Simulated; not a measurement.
`CC(F)[TeH]` + H₂O → `CC(O)F` + H₂Te at 400 K and 1 bar (formal hydrolysis of a C–Te bond).

Calculated with an electronic-structure code (gas phase, PBE0-D4/def2-TZVP geometries, no zero-point term in ΔE). CCSD(T)/CBS is the MP2 limit (def2-TZVPP, def2-QZVPP) plus CCSD(T) − MP2 in def2-TZVPP, frozen cores. This one scheme is used for every species. def2 core potentials past Kr. For Te outer-core shells are correlated without core-valence functions, which leaves a few kJ/mol of doubt a bond. One conformer a species, not always the lowest.

```tsv
species	CCSD(T)/CBS energy (Eh)	H − E (kJ/mol)	S (J/(mol·K))
`CC(F)[TeH]`	-446.61300	195.8	362.2
H₂O	-76.37941	69.8	198.6
`CC(O)F`	-254.08332	214.6	309.8
H₂Te	-268.91024	45.0	239.1
```

H − E and S are ideal-gas, rigid-rotor, harmonic terms from PBE0-D4/def2-TZVP, for one conformer and one mirror image of each species. 1 Eh = 2625.50 kJ/mol, R = 8.31446 J/(mol·K).

Q: By hand: ΔE, ΔH, ΔS and ΔG.

A: ΔE = (-254.08332) + (-268.91024) − (-446.61300) − (-76.37941) = -0.00115 Eh = -3.0 kJ/mol. Δ(H − E) = 214.6 + 45.0 − 195.8 − 69.8 = -6.0, so ΔH = -9.0 kJ/mol. ΔS = 309.8 + 239.1 − 362.2 − 198.6 = -11.9 J/(mol·K). ΔG = -9.0 − 400 × (-11.9)/1000 = -4.2 kJ/mol.

Q: By hand: the equilibrium constant, and the temperature at which ΔG would vanish if ΔH and ΔS stayed fixed.

A: log₁₀ K = −ΔG/(RT ln 10) = 0.5. ΔG = 0 at ΔH/ΔS = 756 K, though so small a ΔH makes that figure unsure.

TΔS isn't small against ΔH here. The sign of ΔG lies within the doubt. A doubt of 5 kJ/mol in ΔE shifts log₁₀ K by 0.7 here. Other conformers and mirror images would add mixing entropy, several J/(mol·K) or more a flexible species. These are equilibria of isolated gas molecules and say nothing of rates. Largest T1 diagnostic: 0.011 (customary marks: 0.02 for closed shells, 0.045 for open ones).

Wall-clock times of runs on species here (3 to 9 atoms): PBE0-D4/def2-TZVPP single point (4 runs), 0.2 to 10 s each; PBE0-D4/def2-TZVP relaxation (4 runs), 0.8 to 64 s each; MP2/def2-QZVPP single point (2 runs), 18 to 53 s each; PBE0-D4/def2-TZVP vibrational analysis (4 runs), 0.8 s to 3.9 min each. They ran on 2 to 4 threads of Intel Xeon at 2.5 GHz or virtual AMD Turin (where recorded). Some hosts were shared, and the program was a development build.
